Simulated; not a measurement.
Steps of a relaxation of C₃H₁₂GeSi (`C[Si](C)(C)[GeH3]`) with RKS PBE0-D4/def2-TZVP.

```sh
$ dft run in.yaml --threads 4 --pin off --events-out ev --progress --plain --max-ram 11315MiB
```

```yaml
crystal:
  periodic: [false, false, false]
  atoms:
    - {symbol: C, position_ang: [-0.808199, 0.342896, -1.745712]}
    - {symbol: Si, position_ang: [0.077135, -0.068057, -0.119529]}
    - {symbol: C, position_ang: [1.847708, 0.611117, -0.158593]}
    - {symbol: C, position_ang: [0.110949, -1.946561, 0.140472]}
    - {symbol: Ge, position_ang: [-1.108068, 0.951342, 1.699337]}
    - {symbol: H, position_ang: [-0.849672, 1.437956, -1.916335]}
    - {symbol: H, position_ang: [-0.274252, -0.116163, -2.604526]}
    - {symbol: H, position_ang: [-1.848445, -0.041647, -1.746388]}
    - {symbol: H, position_ang: [2.384681, 0.390059, 0.786273]}
    - {symbol: H, position_ang: [1.854066, 1.710486, -0.304740]}
    - {symbol: H, position_ang: [2.421027, 0.152840, -0.992047]}
    - {symbol: H, position_ang: [-0.914845, -2.366872, 0.173267]}
    - {symbol: H, position_ang: [0.656833, -2.443537, -0.689227]}
    - {symbol: H, position_ang: [0.618593, -2.212782, 1.089897]}
    - {symbol: H, position_ang: [-1.182006, 2.499473, 1.553412]}
    - {symbol: H, position_ang: [-2.574083, 0.438282, 1.804017]}
    - {symbol: H, position_ang: [-0.430623, 0.660666, 3.070524]}
basis:
  gaussian: {orbitals: def2-TZVP}
hamiltonian: {xc: pbe0, dispersion: d4}
relax: {f_tol: 0.005, max_steps: 150}
```

Positions (Å) and forces (eV/Å) along the path, 4 of 4 steps:

```xyz
17
step=1 energy=-67690.9427 eV
C    -0.808    0.343   -1.746   -0.086    0.039   -0.171
Si    0.077   -0.068   -0.120    0.116   -0.098   -0.173
C     1.848    0.611   -0.159    0.182    0.065   -0.010
C     0.111   -1.947    0.140    0.007   -0.193    0.020
Ge   -1.108    0.951    1.699   -0.075    0.065    0.116
H    -0.850    1.438   -1.916    0.023   -0.520    0.085
H    -0.274   -0.116   -2.605   -0.253    0.217    0.408
H    -1.848   -0.042   -1.746    0.496    0.181    0.005
H     2.385    0.390    0.786   -0.259    0.102   -0.448
H     1.854    1.710   -0.305   -0.008   -0.523    0.069
H     2.421    0.153   -0.992   -0.273    0.217    0.394
H    -0.915   -2.367    0.173    0.486    0.205   -0.017
H     0.657   -2.444   -0.689   -0.258    0.237    0.393
H     0.619   -2.213    1.090   -0.240    0.132   -0.451
H    -1.182    2.499    1.553    0.016   -0.229    0.011
H    -2.574    0.438    1.804    0.218    0.069   -0.025
H    -0.431    0.661    3.071   -0.092    0.037   -0.207
17
step=2 energy=-67690.9949 eV
C    -0.803    0.341   -1.734   -0.006    0.003   -0.015
Si    0.076   -0.067   -0.118    0.084   -0.072   -0.127
C     1.836    0.607   -0.158    0.014    0.005   -0.001
C     0.110   -1.934    0.140    0.001   -0.016    0.001
Ge   -1.102    0.946    1.690   -0.017    0.016    0.029
H    -0.843    1.424   -1.902    0.006   -0.145    0.024
H    -0.276   -0.114   -2.583   -0.070    0.060    0.117
H    -1.833   -0.039   -1.733    0.138    0.051    0.002
H     2.367    0.388    0.777   -0.073    0.029   -0.125
H     1.842    1.695   -0.302   -0.002   -0.146    0.020
H     2.403    0.154   -0.982   -0.080    0.059    0.111
H    -0.904   -2.349    0.172    0.135    0.057   -0.004
H     0.650   -2.425   -0.681   -0.072    0.070    0.110
H     0.613   -2.196    1.079   -0.067    0.037   -0.125
H    -1.173    2.481    1.539   -0.001   -0.027    0.006
H    -2.556    0.433    1.788    0.026    0.011    0.000
H    -0.426    0.654    3.047   -0.016    0.008   -0.022
17
step=3 energy=-67690.9997 eV
C    -0.799    0.338   -1.730    0.005   -0.001    0.021
Si    0.079   -0.069   -0.121    0.010   -0.007   -0.012
C     1.831    0.603   -0.159   -0.020   -0.004    0.004
C     0.112   -1.928    0.137   -0.003    0.021    0.002
Ge   -1.101    0.945    1.689   -0.002    0.001    0.002
H    -0.838    1.417   -1.897   -0.001    0.006   -0.002
H    -0.275   -0.115   -2.576    0.004   -0.003   -0.007
H    -1.824   -0.039   -1.728   -0.006   -0.001   -0.001
H     2.359    0.385    0.772    0.004   -0.001    0.004
H     1.836    1.687   -0.302    0.002    0.006   -0.001
H     2.395    0.153   -0.981    0.005   -0.003   -0.006
H    -0.899   -2.341    0.170   -0.005   -0.004    0.000
H     0.649   -2.418   -0.680    0.004   -0.004   -0.006
H     0.612   -2.189    1.072    0.003   -0.003    0.005
H    -1.173    2.479    1.541    0.001    0.005   -0.004
H    -2.553    0.435    1.788   -0.005   -0.004   -0.002
H    -0.430    0.656    3.046    0.005   -0.003    0.003
17
step=4 energy=-67690.9997 eV
C    -0.799    0.339   -1.728    0.003   -0.002    0.003
Si    0.079   -0.069   -0.121   -0.002    0.001    0.000
C     1.831    0.603   -0.159   -0.005   -0.001    0.000
C     0.112   -1.928    0.137    0.000    0.005   -0.001
Ge   -1.102    0.945    1.688    0.003   -0.001   -0.001
H    -0.838    1.418   -1.896    0.000    0.001   -0.001
H    -0.276   -0.115   -2.575   -0.001    0.000   -0.003
H    -1.825   -0.038   -1.726   -0.001    0.000    0.000
H     2.359    0.384    0.772    0.001    0.000    0.000
H     1.836    1.687   -0.302    0.001    0.001    0.000
H     2.395    0.153   -0.981    0.002    0.000   -0.001
H    -0.899   -2.341    0.171    0.000   -0.001    0.000
H     0.649   -2.418   -0.680    0.001   -0.002    0.000
H     0.612   -2.189    1.073    0.000   -0.001    0.000
H    -1.173    2.479    1.538   -0.001    0.000    0.002
H    -2.554    0.433    1.786    0.001    0.001    0.000
H    -0.429    0.655    3.045   -0.002    0.002    0.001
```

Hardware: 4 threads of an Intel Xeon Platinum 8488C on a shared host. Wall time 22 s, peak host memory 0.91 GiB.
